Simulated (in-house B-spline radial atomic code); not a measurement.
Whole-atom quantities along the 28-electron series, configuration [Ar] 3d10. Computed with an all-electron radial atomic-structure program (B-spline basis): non-relativistic Hartree-Fock, average of the configuration, point nuclei.

This level leaves out relativity, spin-orbit splitting included, which matters for heavy ions.

| ion | Z | E/Z² (Eh) | Σ<r²> (bohr²) | n(0)/Z³ (bohr⁻³) | Lamb diamagnetic shielding (ppm) | repulsion over attraction |
| --- | --- | --- | --- | --- | --- | --- |
| W46+ | 74 | -2.5248 | 0.81814 | 0.71272 | 7206.26 | 0.079565 |
| Re47+ | 75 | -2.5307 | 0.79163 | 0.71304 | 7312.79 | 0.078595 |
| Os48+ | 76 | -2.5363 | 0.7664 | 0.71336 | 7419.33 | 0.077648 |
| Ir49+ | 77 | ? | ? | ? | ? | ? |
| Pt50+ | 78 | -2.5473 | 0.71944 | 0.71397 | 7632.38 | 0.075819 |
| Au51+ | 79 | -2.5526 | 0.69757 | 0.71427 | 7738.91 | 0.074936 |
| Hg52+ | 80 | ? | ? | ? | ? | ? |
| Tl53+ | 81 | -2.5628 | 0.65674 | 0.71484 | 7951.96 | 0.073228 |
| Pb54+ | 82 | -2.5678 | 0.63766 | 0.71512 | 8058.49 | 0.072403 |
| Bi55+ | 83 | -2.5726 | 0.61941 | 0.71539 | 8165.01 | 0.071596 |
| Po56+ | 84 | -2.5774 | 0.60193 | 0.71565 | 8271.53 | 0.070806 |
| At57+ | 85 | -2.582 | 0.58519 | 0.71591 | 8378.05 | 0.070033 |
| Rn58+ | 86 | -2.5865 | 0.56913 | 0.71617 | 8484.57 | 0.069276 |
| Fr59+ | 87 | ? | ? | ? | ? | ? |
| Ra60+ | 88 | -2.5953 | 0.53896 | 0.71666 | 8697.61 | 0.06781 |
| Ac61+ | 89 | -2.5995 | 0.52476 | 0.7169 | 8804.13 | 0.0671 |

Task: Fill in the row of Ir49+.

Result: E/Z² (Eh): -2.5419; Σ<r²> (bohr²): 0.74236; n(0)/Z³ (bohr⁻³): 0.71367; Lamb diamagnetic shielding (ppm): 7525.85; repulsion over attraction: 0.076723.

Task: Fill in the row of Hg52+.

Result: E/Z² (Eh): -2.5578; Σ<r²> (bohr²): 0.67669; n(0)/Z³ (bohr⁻³): 0.71456; Lamb diamagnetic shielding (ppm): 7845.44; repulsion over attraction: 0.074073.

Task: Fill in the row of Fr59+.

Result: E/Z² (Eh): -2.5909; Σ<r²> (bohr²): 0.55374; n(0)/Z³ (bohr⁻³): 0.71642; Lamb diamagnetic shielding (ppm): 8591.09; repulsion over attraction: 0.068535.

Task: With what power of Z does the column «Σ<r²> (bohr²)» change over this range?

Result: A fit of the logarithm of its size against log Z from Z = 74 to 89 has slope -2.41. Unscreened non-relativistic hydrogenic orbitals would give -2.

Time and hardware: 16 timed runs behind this took 0.03 to 0.11 s of wall time each (median 0.05 s), on one thread (processor not recorded).
